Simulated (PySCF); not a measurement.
Intended: C₄H₁₄Ga₂, singlet, at the geometry of the source list, WB97X/STO-3G in PySCF.

PySCF was given this input:
```python
from pyscf import gto, scf, dft

mol = gto.Mole()
mol.atom = '''
    Ga    1.40220000    0.01000000    0.01130000
    Ga   -1.41560000    0.01510000   -0.01860000
    H    -0.01080000    1.25940000   -0.00460000
    C     2.17890000   -0.00330000    1.88790000
    H     2.08550000   -0.99680000    2.33800000
    H     1.64900000    0.71030000    2.52730000
    H     3.23910000    0.26650000    1.88230000
    C     2.18010000   -0.00110000   -1.85930000
    H     2.59870000   -0.98350000   -2.10350000
    H     2.97740000    0.74120000   -1.97210000
    H     1.39360000    0.22480000   -2.58700000
    H    -0.01060000   -1.22040000   -0.02160000
    C    -2.15770000   -0.00350000    1.86600000
    H    -2.73730000   -0.91130000    2.06010000
    H    -2.80870000    0.85650000    2.05360000
    H    -1.32680000    0.03160000    2.57830000
    C    -2.19940000    0.00450000   -1.88880000
    H    -2.39890000   -1.02090000   -2.21870000
    H    -1.49800000    0.45930000   -2.59630000
    H    -3.14070000    0.56170000   -1.93430000
'''
mol.basis = 'sto-3g'
mol.verbose = 5
mol.build()

mf = dft.RKS(mol)
mf.xc = 'wb97x'
mf.max_cycle = 4
mf.kernel()
```

The log (banner, timings and long lists left out):

```
 -4.00596174e+01 -4.00577736e+01 -4.00520690e+01 -3.98985360e+01
 -3.98962953e+01 -3.98961574e+01 -9.99298773e+00 -9.98835546e+00
 -9.97932613e+00 -9.97599291e+00 -4.86149814e+00 -4.74764278e+00
 -3.19202327e+00 -3.18655818e+00 -3.17954700e+00 -3.07694940e+00
 -3.07373903e+00 -3.07023614e+00 -7.55738765e-01 -7.49071591e-01
 -7.43971107e-01 -7.38250748e-01 -4.93338367e-01 -4.56884833e-01
 -4.52085323e-01 -4.49336304e-01 -4.47359990e-01 -4.44821477e-01
 -4.41298805e-01 -4.38691707e-01 -4.35274796e-01 -3.69770104e-01
 -2.89470580e-01 -2.88151752e-01 -2.76191456e-01 -2.63942573e-01
  7.81887959e-02  1.01222350e-01  1.02005788e-01  1.08503605e-01
  1.23172439e-01  1.69927312e-01  1.87615584e-01  2.11502351e-01
  2.14300796e-01  2.18322921e-01  2.20216178e-01  3.04188449e-01
  3.69817987e-01  4.16809640e-01  4.26235559e-01  4.55378569e-01
  4.84167209e-01  5.72088893e-01  5.85519781e-01  5.92484358e-01
  5.98553326e-01  6.03726696e-01  6.07673899e-01  6.12169174e-01
  6.17632813e-01  6.21067184e-01  6.22768044e-01  6.32885812e-01
  6.47012719e-01  6.60705389e-01]
nelec by numeric integration = 100.00002013050208
E1 = -6920.102653295108  E2 = 2228.071948057695  Ecoul = 2402.3632506113054  Exc = -174.2913025536105
cycle= 3 E= -3960.3279254007  delta_E= -5.87  |g|= 3.64  |ddm|= 5.12
  HOMO = 0.162224154831248  LUMO = 0.173419875202379  gap/eV = 0.30465
  mo_energy =
[-3.68179290e+02 -3.68041368e+02 -4.43388598e+01 -4.42037558e+01
 -4.01357985e+01 -4.01323410e+01 -4.01274319e+01 -3.99987224e+01
 -3.99971794e+01 -3.99923875e+01 -9.99212574e+00 -9.98938729e+00
 -9.98689065e+00 -9.98280336e+00 -4.91330326e+00 -4.81679585e+00
 -3.24419391e+00 -3.23873444e+00 -3.22846137e+00 -3.14663849e+00
 -3.14213178e+00 -3.13684879e+00 -7.55437797e-01 -7.48752620e-01
 -7.47673454e-01 -7.41677172e-01 -5.03585256e-01 -4.55416930e-01
 -4.52781597e-01 -4.49651060e-01 -4.48694736e-01 -4.47463023e-01
 -4.43520065e-01 -4.41616614e-01 -4.38144249e-01 -3.79048400e-01
 -2.99031739e-01 -2.93058994e-01 -2.85376508e-01 -2.74279614e-01
  3.86594877e-02  4.98715609e-02  5.06864098e-02  5.28361352e-02
  7.18535564e-02  1.13590386e-01  1.44238025e-01  1.44552229e-01
  1.49697922e-01  1.62224155e-01  1.73419875e-01  2.79377275e-01
  3.56896217e-01  3.94159829e-01  4.12796489e-01  4.45172638e-01
  4.71062426e-01  5.67253461e-01  5.87064056e-01  5.90469863e-01
  5.94970394e-01  6.04534050e-01  6.05325482e-01  6.11724218e-01
  6.16297587e-01  6.18173631e-01  6.20957480e-01  6.31704027e-01
  6.44607977e-01  6.52185471e-01]
nelec by numeric integration = 100.00002648457962
E1 = -6971.21669003561  E2 = 2276.363967090016  Ecoul = 2452.9852263664015  Exc = -176.62125927638547
cycle= 4 E= -3963.14994310888  delta_E= -2.82  |g|= 1.21  |ddm|= 3.42
SCF not converged.
SCF energy = -3963.14994310888
```

Diagnose this run.

max_cycle is too small for the SCF. The run doesn't converge: `SCF not converged.`. Mend: leave the default of 50.
```diff
 mf.xc = 'wb97x'
-mf.max_cycle = 4
 mf.kernel()
```
The mended run converges to -3963.47905 Eh.
